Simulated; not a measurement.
Pa2+, 89 electrons, occupied as [Hg] 5f2 6p5 6d1 6f1 (not the ground configuration).

All-electron calculation, Dirac Kohn-Sham, OLYP, spin-unpolarised, spherical densities, finite nucleus; open shells fill j = l - 1/2 first; Fermi nuclear charge, rms radius 5.6995 fm. Program: a radial shooting solver on a logarithmic mesh with Libxc functionals.

Energy parts (hartree):
total: -27293.5100
kinetic: 33186.5878
electron-nucleus: -70152.5021
Hartree: 10149.7837
exchange-correlation: -477.3795

Orbitals (lengths in bohr, moments of r in powers of bohr; r(max) is where P^2 peaks; r(90%) holds 90 % of the orbital's charge):
| orbital | occ. | eigenvalue (hartree) | r(90%) | r(max) | <1/r> | <r> | small-component weight |
|---|---|---|---|---|---|---|---|
| 1s1/2 | 2 | -4139.406 | 0.0257 | 0.008291 | 120.1 | 0.01388 | 1.24e-01 |
| 2s1/2 | 2 | -770.8628 | 0.0909 | 0.04939 | 30.30 | 0.05751 | 2.92e-02 |
| 2p1/2 | 2 | -743.8284 | 0.0788 | 0.03533 | 30.28 | 0.04661 | 2.93e-02 |
| 2p3/2 | 4 | -610.6472 | 0.0922 | 0.04413 | 22.50 | 0.05669 | 2.49e-02 |
| 3s1/2 | 2 | -194.4383 | 0.221 | 0.1393 | 11.04 | 0.1496 | 1.00e-02 |
| 3p1/2 | 2 | -181.9919 | 0.213 | 0.1290 | 10.96 | 0.1406 | 9.97e-03 |
| 3p3/2 | 4 | -151.3886 | 0.238 | 0.1465 | 8.904 | 0.1588 | 8.67e-03 |
| 3d3/2 | 4 | -131.3468 | 0.213 | 0.1127 | 8.809 | 0.1370 | 8.56e-03 |
| 3d5/2 | 6 | -125.0920 | 0.220 | 0.1174 | 8.389 | 0.1423 | 8.23e-03 |
| 4s1/2 | 2 | -49.70335 | 0.467 | 0.3102 | 4.733 | 0.3257 | 3.61e-03 |
| 4p1/2 | 2 | -44.08500 | 0.470 | 0.3061 | 4.626 | 0.3241 | 3.52e-03 |
| 4p3/2 | 4 | -36.14302 | 0.521 | 0.3403 | 3.918 | 0.3604 | 3.01e-03 |
| 4d3/2 | 4 | -27.10052 | 0.530 | 0.3282 | 3.738 | 0.3576 | 2.81e-03 |
| 4d5/2 | 6 | -25.63294 | 0.546 | 0.3381 | 3.591 | 0.3685 | 2.68e-03 |
| 4f5/2 | 6 | -13.74680 | 0.558 | 0.2883 | 3.320 | 0.3591 | 2.34e-03 |
| 4f7/2 | 8 | -13.36787 | 0.566 | 0.2926 | 3.264 | 0.3646 | 2.29e-03 |
| 5s1/2 | 2 | -11.49226 | 0.964 | 0.6472 | 2.090 | 0.6825 | 1.15e-03 |
| 5p1/2 | 2 | -9.32570 | 1.01 | 0.6666 | 1.980 | 0.7110 | 1.05e-03 |
| 5p3/2 | 4 | -7.47372 | 1.13 | 0.7385 | 1.718 | 0.7902 | 8.84e-04 |
| 5d3/2 | 4 | -4.28972 | 1.30 | 0.8017 | 1.495 | 0.8896 | 6.95e-04 |
| 5d5/2 | 6 | -4.01582 | 1.34 | 0.8255 | 1.440 | 0.9179 | 6.58e-04 |
| 6s1/2 | 2 | -2.36301 | 2.12 | 1.383 | 0.8872 | 1.498 | 2.82e-04 |
| 6p1/2 | 2 | -1.73149 | 2.37 | 1.508 | 0.7912 | 1.661 | 2.28e-04 |
| 6p3/2 | 3 | -1.41259 | 2.66 | 1.690 | 0.6905 | 1.866 | 1.83e-04 |
| 5f5/2 | 2 | -0.78520 | 2.30 | 1.090 | 0.9159 | 1.441 | 2.87e-04 |
| 5f7/2 | 0 | -0.75630 | 2.35 | 1.111 | 0.8951 | 1.474 | 2.76e-04 |
| 6d3/2 | 1 | -0.67043 | 3.74 | 2.170 | 0.5013 | 2.539 | 9.89e-05 |
| 6d5/2 | 0 | -0.64066 | 3.87 | 2.244 | 0.4832 | 2.629 | 9.27e-05 |
| 6f5/2 | 1 | -0.21810 | 8.78 | 5.493 | 0.2052 | 6.017 | 1.89e-05 |
| 6f7/2 | 0 | -0.21677 | 8.85 | 5.531 | 0.2038 | 6.068 | 1.89e-05 |

The highest occupied level is 6f5/2 at -5.935 eV. The configuration is held as typed, so some empty levels lie below it. The density falls to 0.001 e/bohr^3 at r = 4.44 bohr. The electron density at the nucleus is 5.726e+06 e/bohr^3.

The calculation behind this took 0.23 s (wall time) on one thread (processor not recorded).
